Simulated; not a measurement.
Species: Ac4+. Configuration: [Xe] 4f14 5d10 6p5 7p2 (not the ground configuration).

Method: Dirac Kohn-Sham, LDA (Slater exchange, Perdew-Wang correlation), spin-unpolarised, spherical densities, finite nucleus; open shells fill j = l - 1/2 first; Fermi nuclear charge, rms radius 5.6697 fm; computed with a radial shooting solver on a logarithmic mesh with Libxc functionals.

Energy parts (hartree):
total: -25753.4526
kinetic: 30967.7201
electron-nucleus: -65816.4380
Hartree: 9530.5393
exchange-correlation: -435.2739

Orbitals (lengths in bohr, moments of r in powers of bohr; <r^-3> diverges for s and p1/2):
[
 {"orbital": "1s1/2", "occ.": "2", "eigenvalue (hartree)": "-3922.182", "<r>": "0.01434", "<r^-3>": "-"},
 {"orbital": "2s1/2", "occ.": "2", "eigenvalue (hartree)": "-724.9357", "<r>": "0.05949", "<r^-3>": "-"},
 {"orbital": "2p1/2", "occ.": "2", "eigenvalue (hartree)": "-699.1238", "<r>": "0.04834", "<r^-3>": "-"},
 {"orbital": "2p3/2", "occ.": "4", "eigenvalue (hartree)": "-579.8305", "<r>": "0.05816", "<r^-3>": "31310"},
 {"orbital": "3s1/2", "occ.": "2", "eigenvalue (hartree)": "-182.1112", "<r>": "0.1548", "<r^-3>": "-"},
 {"orbital": "3p1/2", "occ.": "2", "eigenvalue (hartree)": "-170.2255", "<r>": "0.1456", "<r^-3>": "-"},
 {"orbital": "3p3/2", "occ.": "4", "eigenvalue (hartree)": "-142.9920", "<r>": "0.1633", "<r^-3>": "7652"},
 {"orbital": "3d3/2", "occ.": "4", "eigenvalue (hartree)": "-123.6398", "<r>": "0.1411", "<r^-3>": "1357"},
 {"orbital": "3d5/2", "occ.": "6", "eigenvalue (hartree)": "-118.0155", "<r>": "0.1464", "<r^-3>": "1064"},
 {"orbital": "4s1/2", "occ.": "2", "eigenvalue (hartree)": "-46.57903", "<r>": "0.3378", "<r^-3>": "-"},
 {"orbital": "4p1/2", "occ.": "2", "eigenvalue (hartree)": "-41.25620", "<r>": "0.3366", "<r^-3>": "-"},
 {"orbital": "4p3/2", "occ.": "4", "eigenvalue (hartree)": "-34.26881", "<r>": "0.3726", "<r^-3>": "1979"},
 {"orbital": "4d3/2", "occ.": "4", "eigenvalue (hartree)": "-25.64162", "<r>": "0.3711", "<r^-3>": "326.6"},
 {"orbital": "4d5/2", "occ.": "6", "eigenvalue (hartree)": "-24.34536", "<r>": "0.3821", "<r^-3>": "249.4"},
 {"orbital": "4f5/2", "occ.": "6", "eigenvalue (hartree)": "-13.02772", "<r>": "0.3759", "<r^-3>": "59.90"},
 {"orbital": "4f7/2", "occ.": "8", "eigenvalue (hartree)": "-12.70104", "<r>": "0.3815", "<r^-3>": "56.29"},
 {"orbital": "5s1/2", "occ.": "2", "eigenvalue (hartree)": "-11.41204", "<r>": "0.7137", "<r^-3>": "-"},
 {"orbital": "5p1/2", "occ.": "2", "eigenvalue (hartree)": "-9.39540", "<r>": "0.7458", "<r^-3>": "-"},
 {"orbital": "5p3/2", "occ.": "4", "eigenvalue (hartree)": "-7.80837", "<r>": "0.8253", "<r^-3>": "447.8"},
 {"orbital": "5d3/2", "occ.": "4", "eigenvalue (hartree)": "-4.84462", "<r>": "0.9356", "<r^-3>": "59.68"},
 {"orbital": "5d5/2", "occ.": "6", "eigenvalue (hartree)": "-4.61163", "<r>": "0.9636", "<r^-3>": "45.05"},
 {"orbital": "6s1/2", "occ.": "0", "eigenvalue (hartree)": "-3.11157", "<r>": "1.527", "<r^-3>": "-"},
 {"orbital": "6p1/2", "occ.": "2", "eigenvalue (hartree)": "-2.49571", "<r>": "1.672", "<r^-3>": "-"},
 {"orbital": "6p3/2", "occ.": "3", "eigenvalue (hartree)": "-2.17985", "<r>": "1.843", "<r^-3>": "89.64"},
 {"orbital": "6d3/2", "occ.": "0", "eigenvalue (hartree)": "-1.38081", "<r>": "2.318", "<r^-3>": "9.853"},
 {"orbital": "6d5/2", "occ.": "0", "eigenvalue (hartree)": "-1.34221", "<r>": "2.377", "<r^-3>": "7.533"},
 {"orbital": "7p1/2", "occ.": "2", "eigenvalue (hartree)": "-1.02155", "<r>": "3.389", "<r^-3>": "-"},
 {"orbital": "7p3/2", "occ.": "0", "eigenvalue (hartree)": "-0.93563", "<r>": "3.648", "<r^-3>": "25.21"}
]

The highest occupied level is 7p1/2 at -27.798 eV. The configuration is held as typed, so some empty levels lie below it. The electron density at the nucleus is 4.823e+06 e/bohr^3. Summed over all electrons, <r^2> = 64.41 bohr^2, which gives a Langevin (diamagnetic) susceptibility term of -51 x 10^-6 cm^3/mol. The density falls to 0.001 e/bohr^3 at r = 4.76 bohr.

Timing: the calculation behind this took 0.16 s (wall time) on one thread (processor not recorded).
